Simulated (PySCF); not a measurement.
PySCF job for Si(H)2(Br)(vinyl) (C2H5BrSi), SMILES [SiH2](C=C)Br, PBE/def2-TZVP. The structure is a stationary point at B3LYP-D3(BJ)/def2-SVP. One conformer was computed; it need not be the lowest.

```python
import numpy as np
from pyscf import gto, scf, dft, lo
from pyscf.data import radii
from pyscf.prop.polarizability import rks as pol

mol = gto.M(
    atom='''
    Si    0.00277466   -0.84532146    0.62850993
    Br   -0.99582949    0.68092764   -0.69198977
    C     1.84513500   -0.79855443    0.36491364
    C     2.70578311   -0.47070357    1.33886004
    H    -0.30829737   -0.51498244    2.04471124
    H    -0.57777568   -2.16394396    0.25879839
    H     2.24043846   -1.04747202   -0.62840790
    H     3.78929413   -0.45137981    1.17636055
    H     2.36601850   -0.20464094    2.34639856
    ''',
    basis='def2-TZVP',
    charge=0,
    spin=0,
    max_memory=1600,
    verbose=4,
)
mf = dft.RKS(mol, xc='pbe').density_fit(auxbasis='def2-universal-jkfit')
mf.grids.level = 3
mf.conv_tol = 1e-10
mf.max_cycle = 100
mf.kernel()
mf.analyze()

dm = mf.make_rdm1()
dma, dmb = (dm[0], dm[1]) if dm.ndim == 3 else (dm / 2, dm / 2)
S, Zs, sl = mol.intor('int1e_ovlp'), mol.atom_charges(), mol.aoslice_by_atom()[:, 2:]
def atom_sum(d, blocks=sl):
    return np.array([d[p0:p1].sum() for p0, p1 in blocks])
pop = {'Mulliken': (atom_sum(np.diag(dma @ S)), atom_sum(np.diag(dmb @ S)))}
for name, c in (('lowdin', lo.orth_ao(mol, 'lowdin', pre_orth_ao=None)), ('meta_lowdin', lo.orth_ao(mol, 'meta_lowdin'))):
    c = S @ c
    pop[name] = (atom_sum(np.diag(c.T @ dma @ c)), atom_sum(np.diag(c.T @ dmb @ c)))
orbo = mf.mo_coeff[:, mf.mo_occ > 0]
c = S @ lo.vec_lowdin(lo.iao.iao(mol, orbo), S)
ref = lo.iao.reference_mol(mol).aoslice_by_atom()[:, 2:]
pop['IAO'] = (atom_sum(np.diag(c.T @ dma @ c), ref), atom_sum(np.diag(c.T @ dmb @ c), ref))
for name, (a, b) in pop.items():
    print(name, 'charges', (Zs - a - b).round(4), 'spin', (a - b).round(4))
PS, RS = (dma + dmb) @ S, (dma - dmb) @ S
mayer = np.array([[(PS[a:b, c:d] * PS[c:d, a:b].T + RS[a:b, c:d] * RS[c:d, a:b].T).sum() for c, d in sl] for a, b in sl])
c = S @ lo.orth_ao(mol, 'lowdin', pre_orth_ao=None)
wa, wb = c.T @ dma @ c, c.T @ dmb @ c
wiberg = np.array([[2 * (wa[a:b, e:f]**2 + wb[a:b, e:f]**2).sum() for e, f in sl] for a, b in sl])
for i in range(mol.natm):
    for j in range(i):
        if max(mayer[i, j], wiberg[i, j]) > 0.1:
            print(f'bond order {mol.atom_symbol(j)}{j + 1}-{mol.atom_symbol(i)}{i + 1}: Mayer {mayer[i, j]:.3f}, Wiberg (Lowdin) {wiberg[i, j]:.3f}')
# multipoles about the centre of nuclear charge
Zn = np.array([gto.charge(mol.atom_pure_symbol(i)) for i in range(mol.natm)])
O = Zn @ mol.atom_coords() / Zn.sum()
R = mol.atom_coords() - O
with mol.with_common_orig(O):
    r, rr = mol.intor('int1e_r'), mol.intor('int1e_rr').reshape(3, 3, mol.nao, mol.nao)
dip = (Zs @ R - np.einsum('xij,ij->x', r, dma + dmb)) * 2.541746473
q2 = np.einsum('a,ax,ay->xy', Zs, R, R) - np.einsum('xyij,ij->xy', rr, dma + dmb)
quad = (1.5 * q2 - 0.5 * np.trace(q2) * np.eye(3)) * 1.3450342
print('dipole / D', dip.round(4), 'traceless quadrupole (Buckingham) / D A', quad.round(4))
# charges fitted to the electrostatic potential on shells of 1.4 to 2.0 van der Waals radii
rv = radii.VDW[Zn]
leb = dft.LebedevGrid.MakeAngularGrid(50)[:, :3]
pts = np.vstack([p for s in (1.4, 1.6, 1.8, 2.0) for i in range(mol.natm) for p in [mol.atom_coord(i) + s * rv[i] * leb]
                 for p in [p[(np.linalg.norm(p[:, None] - mol.atom_coords(), axis=2) >= s * rv - 1e-6).all(1)]]])
A = 1 / np.linalg.norm(pts[:, None] - mol.atom_coords(), axis=2)
V = A @ Zs - np.hstack([np.einsum('gij,ij->g', mol.intor('int1e_grids', grids=p), dma + dmb) for p in np.array_split(pts, 40)])
n = mol.natm
esp = np.linalg.solve(np.block([[A.T @ A, np.ones((n, 1))], [np.ones((1, n)), np.zeros((1, 1))]]), np.r_[A.T @ V, mol.charge])[:n]
print('ESP charges', esp.round(4))
p = pol.Polarizability(mf)
p.max_cycle_cphf = 60
try:
    alpha = p.polarizability()
except RuntimeError as err:
    print('polarisability failed:', err)
```

Output:

```
[...]
MO #83  energy= 0.960104067831605  occ= 0
MO #84  energy= 0.973125746309029  occ= 0
MO #85  energy= 1.00491072793234   occ= 0
MO #86  energy= 1.0319523475291    occ= 0
MO #87  energy= 1.05950804091879   occ= 0
MO #88  energy= 1.08034794545129   occ= 0
MO #89  energy= 1.1092503416431    occ= 0
MO #90  energy= 1.1199096189015    occ= 0
MO #91  energy= 1.15695646695471   occ= 0
MO #92  energy= 1.18301941708576   occ= 0
MO #93  energy= 1.22296854530277   occ= 0
MO #94  energy= 1.25253788980149   occ= 0
MO #95  energy= 1.2639027433408    occ= 0
MO #96  energy= 1.29372582702623   occ= 0
MO #97  energy= 1.30861403482224   occ= 0
MO #98  energy= 1.33376555448534   occ= 0
MO #99  energy= 1.3497791403366    occ= 0
MO #100 energy= 1.36676834400341   occ= 0
MO #101 energy= 1.38294067953355   occ= 0
MO #102 energy= 1.41192755871252   occ= 0
MO #103 energy= 1.42558207072504   occ= 0
MO #104 energy= 1.46134920744102   occ= 0
MO #105 energy= 1.46629793201231   occ= 0
MO #106 energy= 1.47761886170065   occ= 0
MO #107 energy= 1.49057266766421   occ= 0
MO #108 energy= 1.51227134136061   occ= 0
MO #109 energy= 1.52434470232727   occ= 0
MO #110 energy= 1.54431706270607   occ= 0
MO #111 energy= 1.55777260038505   occ= 0
MO #112 energy= 1.59113423796367   occ= 0
MO #113 energy= 1.59908409697561   occ= 0
MO #114 energy= 1.64625521519477   occ= 0
MO #115 energy= 1.68414428938346   occ= 0
MO #116 energy= 1.71259667580963   occ= 0
MO #117 energy= 1.72156910147845   occ= 0
MO #118 energy= 1.73849393321236   occ= 0
MO #119 energy= 1.7636397078315    occ= 0
MO #120 energy= 1.81285141221811   occ= 0
MO #121 energy= 1.82131375208641   occ= 0
MO #122 energy= 1.85791280131556   occ= 0
MO #123 energy= 1.87733964812957   occ= 0
MO #124 energy= 1.92139765453061   occ= 0
MO #125 energy= 1.9560439978522    occ= 0
MO #126 energy= 1.9756963575741    occ= 0
MO #127 energy= 2.05626661589028   occ= 0
MO #128 energy= 2.1077089183905    occ= 0
MO #129 energy= 2.15475799229683   occ= 0
MO #130 energy= 2.24418974838897   occ= 0
MO #131 energy= 2.26029354400544   occ= 0
MO #132 energy= 2.26431135202355   occ= 0
MO #133 energy= 2.28902870370677   occ= 0
MO #134 energy= 2.36392139430237   occ= 0
MO #135 energy= 2.45932231437482   occ= 0
MO #136 energy= 2.48537955633221   occ= 0
MO #137 energy= 2.51942211435421   occ= 0
MO #138 energy= 2.5877674424451    occ= 0
MO #139 energy= 2.61862115127055   occ= 0
MO #140 energy= 2.6712863735812    occ= 0
MO #141 energy= 2.75828818491221   occ= 0
MO #142 energy= 2.76893784127749   occ= 0
MO #143 energy= 2.79629634052663   occ= 0
MO #144 energy= 2.81662277155956   occ= 0
MO #145 energy= 2.83084762015401   occ= 0
MO #146 energy= 2.97423505653915   occ= 0
MO #147 energy= 3.03104322099922   occ= 0
MO #148 energy= 3.07130074287446   occ= 0
MO #149 energy= 3.08127074246162   occ= 0
MO #150 energy= 3.08487953279576   occ= 0
MO #151 energy= 3.17570060159666   occ= 0
MO #152 energy= 3.23858105141643   occ= 0
MO #153 energy= 3.27156713688762   occ= 0
MO #154 energy= 3.32552047476418   occ= 0
MO #155 energy= 3.35195651070548   occ= 0
MO #156 energy= 3.51875577163874   occ= 0
MO #157 energy= 3.57107249070822   occ= 0
MO #158 energy= 3.6184037472852    occ= 0
MO #159 energy= 3.90195687618425   occ= 0
MO #160 energy= 3.90975980973965   occ= 0
MO #161 energy= 3.92726361912251   occ= 0
MO #162 energy= 3.98256415532887   occ= 0
MO #163 energy= 4.00222912303341   occ= 0
MO #164 energy= 4.05640749559894   occ= 0
MO #165 energy= 4.08111756380168   occ= 0
MO #166 energy= 4.2269760483084    occ= 0
MO #167 energy= 4.23284966304783   occ= 0
MO #168 energy= 4.42747875663616   occ= 0
MO #169 energy= 4.52381628218171   occ= 0
MO #170 energy= 4.64119177849131   occ= 0
MO #171 energy= 6.04627147595887   occ= 0
MO #172 energy= 6.08108659832125   occ= 0
MO #173 energy= 6.36815120506764   occ= 0
MO #174 energy= 7.30375333784191   occ= 0
MO #175 energy= 10.9095597026995   occ= 0
MO #176 energy= 21.7013170598218   occ= 0
MO #177 energy= 22.2369005997565   occ= 0
 ** Mulliken pop on meta-lowdin orthogonal AOs  **
 ** Mulliken pop  **
pop of  0 Si 1s           1.99998
pop of  0 Si 2s           1.99957
pop of  0 Si 3s           1.08420
pop of  0 Si 4s           0.00503
pop of  0 Si 5s           0.00028
pop of  0 Si 2px          1.99979
pop of  0 Si 2py          1.99978
pop of  0 Si 2pz          1.99979
pop of  0 Si 3px          0.71065
pop of  0 Si 3py          0.75329
pop of  0 Si 3pz          0.77325
pop of  0 Si 4px          0.00928
pop of  0 Si 4py          0.01071
pop of  0 Si 4pz          0.01013
pop of  0 Si 5px          0.00112
pop of  0 Si 5py          0.00033
pop of  0 Si 5pz          0.00043
pop of  0 Si 6px          0.00013
pop of  0 Si 6py          0.00006
pop of  0 Si 6pz          0.00007
pop of  0 Si 3dxy         0.00875
pop of  0 Si 3dyz         0.00653
pop of  0 Si 3dz^2        0.01073
pop of  0 Si 3dxz         0.00448
pop of  0 Si 3dx2-y2      0.00876
pop of  0 Si 4dxy         0.00153
pop of  0 Si 4dyz         0.00075
pop of  0 Si 4dz^2        0.00213
pop of  0 Si 4dxz         0.00151
pop of  0 Si 4dx2-y2      0.00155
pop of  0 Si 4f-3         0.00038
pop of  0 Si 4f-2         0.00028
pop of  0 Si 4f-1         0.00057
pop of  0 Si 4f+0         0.00099
pop of  0 Si 4f+1         0.00033
pop of  0 Si 4f+2         0.00034
pop of  0 Si 4f+3         0.00103
pop of  1 Br 1s           1.99997
pop of  1 Br 2s           1.99923
pop of  1 Br 3s           1.99863
pop of  1 Br 4s           1.91628
pop of  1 Br 5s           0.00148
pop of  1 Br 6s           0.00186
pop of  1 Br 2px          1.99998
pop of  1 Br 2py          1.99998
pop of  1 Br 2pz          1.99998
pop of  1 Br 3px          1.99972
pop of  1 Br 3py          1.99970
pop of  1 Br 3pz          1.99971
pop of  1 Br 4px          1.83833
pop of  1 Br 4py          1.71534
pop of  1 Br 4pz          1.76967
pop of  1 Br 5px          0.00181
pop of  1 Br 5py          0.00207
pop of  1 Br 5pz          0.00208
pop of  1 Br 6px          0.00027
pop of  1 Br 6py          0.00035
pop of  1 Br 6pz          0.00033
pop of  1 Br 3dxy         1.99987
pop of  1 Br 3dyz         1.99987
pop of  1 Br 3dz^2        1.99987
pop of  1 Br 3dxz         1.99987
pop of  1 Br 3dx2-y2      1.99987
pop of  1 Br 4dxy         0.00334
pop of  1 Br 4dyz         0.00470
pop of  1 Br 4dz^2        0.00178
pop of  1 Br 4dxz         0.00253
pop of  1 Br 4dx2-y2      0.00199
pop of  1 Br 5dxy         0.00028
pop of  1 Br 5dyz         0.00030
pop of  1 Br 5dz^2        0.00021
pop of  1 Br 5dxz         0.00025
pop of  1 Br 5dx2-y2      0.00017
pop of  1 Br 6dxy         0.00002
pop of  1 Br 6dyz         0.00002
pop of  1 Br 6dz^2        0.00001
pop of  1 Br 6dxz         0.00002
pop of  1 Br 6dx2-y2      0.00001
pop of  1 Br 4f-3         0.00016
pop of  1 Br 4f-2         0.00055
pop of  1 Br 4f-1         0.00032
pop of  1 Br 4f+0         0.00020
pop of  1 Br 4f+1         0.00015
pop of  1 Br 4f+2         0.00029
pop of  1 Br 4f+3         0.00028
pop of  2 C 1s            1.99985
pop of  2 C 2s            1.06435
pop of  2 C 3s            0.00296
pop of  2 C 4s            0.00162
pop of  2 C 5s            0.00017
pop of  2 C 2px           1.15431
pop of  2 C 2py           1.00267
pop of  2 C 2pz           1.09692
pop of  2 C 3px           0.00295
pop of  2 C 3py           0.00248
pop of  2 C 3pz           0.00327
pop of  2 C 4px           0.00100
pop of  2 C 4py           0.00042
pop of  2 C 4pz           0.00070
pop of  2 C 3dxy          0.00028
pop of  2 C 3dyz          0.00090
pop of  2 C 3dz^2         0.00107
pop of  2 C 3dxz          0.00102
pop of  2 C 3dx2-y2       0.00214
pop of  2 C 4dxy          0.00032
pop of  2 C 4dyz          0.00005
pop of  2 C 4dz^2         0.00033
pop of  2 C 4dxz          0.00045
pop of  2 C 4dx2-y2       0.00033
pop of  2 C 4f-3          0.00028
pop of  2 C 4f-2          0.00021
pop of  2 C 4f-1          0.00024
pop of  2 C 4f+0          0.00023
pop of  2 C 4f+1          0.00077
pop of  2 C 4f+2          0.00039
pop of  2 C 4f+3          0.00057
pop of  3 C 1s            1.99985
pop of  3 C 2s            1.03471
pop of  3 C 3s            0.00356
pop of  3 C 4s            0.00055
pop of  3 C 5s            0.00005
pop of  3 C 2px           1.10342
pop of  3 C 2py           0.95888
pop of  3 C 2pz           1.08676
pop of  3 C 3px           0.00364
pop of  3 C 3py           0.00225
pop of  3 C 3pz           0.00457
pop of  3 C 4px           0.00074
pop of  3 C 4py           0.00069
pop of  3 C 4pz           0.00056
pop of  3 C 3dxy          0.00040
pop of  3 C 3dyz          0.00059
pop of  3 C 3dz^2         0.00082
pop of  3 C 3dxz          0.00172
pop of  3 C 3dx2-y2       0.00150
pop of  3 C 4dxy          0.00003
pop of  3 C 4dyz          0.00009
pop of  3 C 4dz^2         0.00036
pop of  3 C 4dxz          0.00003
pop of  3 C 4dx2-y2       0.00019
pop of  3 C 4f-3          0.00015
pop of  3 C 4f-2          0.00017
pop of  3 C 4f-1          0.00026
pop of  3 C 4f+0          0.00030
pop of  3 C 4f+1          0.00063
pop of  3 C 4f+2          0.00025
pop of  3 C 4f+3          0.00046
pop of  4 H 1s            1.07237
pop of  4 H 2s            0.00358
pop of  4 H 3s            0.00084
pop of  4 H 2px           0.00030
pop of  4 H 2py           0.00038
pop of  4 H 2pz           0.00310
pop of  5 H 1s            1.07025
pop of  5 H 2s            0.00396
pop of  5 H 3s            0.00094
pop of  5 H 2px           0.00073
pop of  5 H 2py           0.00280
pop of  5 H 2pz           0.00043
pop of  6 H 1s            0.85911
pop of  6 H 2s            0.00482
pop of  6 H 3s            0.00268
pop of  6 H 2px           0.00014
pop of  6 H 2py           0.00017
pop of  6 H 2pz           0.00052
pop of  7 H 1s            0.86301
pop of  7 H 2s            0.00509
pop of  7 H 3s            0.00276
pop of  7 H 2px           0.00068
pop of  7 H 2py           0.00017
pop of  7 H 2pz           0.00008
pop of  8 H 1s            0.86899
pop of  8 H 2s            0.00474
pop of  8 H 3s            0.00270
pop of  8 H 2px           0.00010
pop of  8 H 2py           0.00024
pop of  8 H 2pz           0.00064
 [note: PySCF takes these on meta-Lowdin orbitals]
 ** Mulliken atomic charges  **
charge of    0Si =      0.59149
charge of    1Br =     -0.26371
charge of    2C =     -0.34327
charge of    3C =     -0.20819
charge of    4H =     -0.08057
charge of    5H =     -0.07910
charge of    6H =      0.13255
charge of    7H =      0.12822
charge of    8H =      0.12259
Dipole moment(X, Y, Z, Debye):  1.59910, -0.83661,  0.82746
Mulliken charges [ 0.2962 -0.2272 -0.1718 -0.2364 -0.0176 -0.0133  0.1184  0.1259  0.126 ] spin [0. 0. 0. 0. 0. 0. 0. 0. 0.]
lowdin charges [ 0.0257  0.1467 -0.3241 -0.195  -0.0227 -0.0257  0.1441  0.1248  0.1262] spin [0. 0. 0. 0. 0. 0. 0. 0. 0.]
meta_lowdin charges [ 0.5915 -0.2637 -0.3433 -0.2082 -0.0806 -0.0791  0.1326  0.1282  0.1226] spin [0. 0. 0. 0. 0. 0. 0. 0. 0.]
IAO charges [ 0.7017 -0.2622 -0.4277 -0.2654 -0.1095 -0.108   0.1626  0.1573  0.1512] spin [0. 0. 0. 0. 0. 0. 0. 0. 0.]
bond order Si1-Br2: Mayer 1.129, Wiberg (Lowdin) 1.739
bond order Si1-C3: Mayer 1.016, Wiberg (Lowdin) 1.176
bond order Si1-C4: Mayer 0.102, Wiberg (Lowdin) 0.288
bond order C3-C4: Mayer 1.910, Wiberg (Lowdin) 2.205
bond order Si1-H5: Mayer 0.926, Wiberg (Lowdin) 0.920
bond order Si1-H6: Mayer 0.925, Wiberg (Lowdin) 0.924
bond order C3-H7: Mayer 0.920, Wiberg (Lowdin) 0.835
bond order C4-H7: Mayer 0.005, Wiberg (Lowdin) 0.116
bond order C3-H8: Mayer 0.012, Wiberg (Lowdin) 0.117
bond order C4-H8: Mayer 0.939, Wiberg (Lowdin) 0.890
bond order C3-H9: Mayer 0.002, Wiberg (Lowdin) 0.113
bond order C4-H9: Mayer 0.946, Wiberg (Lowdin) 0.887
dipole / D [ 1.5991 -0.8366  0.8275] traceless quadrupole (Buckingham) / D A [[ 2.7997 -0.6113  0.9784]
 [-0.6113 -3.2291  0.386 ]
 [ 0.9784  0.386   0.4294]]
ESP charges [ 0.0303 -0.1178 -0.0855 -0.3534  0.0238  0.0186  0.139   0.1629  0.1821]
Isotropic polarizability 72.0876687268
Polarizability anisotropy 20.570077995
```

The run converged. The polarizability anisotropy that PySCF prints here is formed from the diagonal elements alone (84.82, 61.31, 70.13 bohr³), so it depends on the molecule's orientation. It leaves out the off-diagonal elements (xy −4.53, xz 14.47, yz −4.57 bohr³), and the rotation-invariant anisotropy is considerably larger.
